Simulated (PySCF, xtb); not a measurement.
C2H3ClF2Si, SMILES F/C=C\[Si@H](F)Cl.

GFN2-xTB (xtb) at its own geometry gives an orbital gap of 4.65 eV and a dipole moment of 1.79 D.

Geometry: PBE-D3(BJ)/def2-SVP. The structure was generated by enumeration; whether it is a known compound was not checked. Other conformers were not sampled.

Question: What does PBE/def2-TZVP run with PySCF give? (The exact figures need the calculation; the answer reports its results.)

Answer: gap 4.96 eV (levels -7.15 and -2.19 eV), dipole 2.47 D.
